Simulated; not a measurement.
Results of a calculation; reference values are marked as such.
The radon ion Rn+, configuration [Xe] 4f14 5d10 6s1.5 6p5.5 (fractional occupations, a model configuration). Code: a radial shooting solver on a logarithmic mesh with Libxc functionals. Model: Dirac Kohn-Sham, BLYP, spin-unpolarised, spherical densities, point nucleus; open shells fill j = l - 1/2 first.

X-ray form factor f0, the Fourier transform of the density (f0(0) = 85):

sin(theta)/lambda (1/angstrom),f0 (electrons)
0.05,83.830
0.1,80.733
0.15,76.616
0.2,72.286
0.25,68.167
0.3,64.372
0.4,57.627
0.5,51.750
0.6,46.645
0.8,38.519
1,32.374
1.25,26.331
1.5,21.708
2,16.164

The calculation behind this took 0.17 s on one thread (processor not recorded).
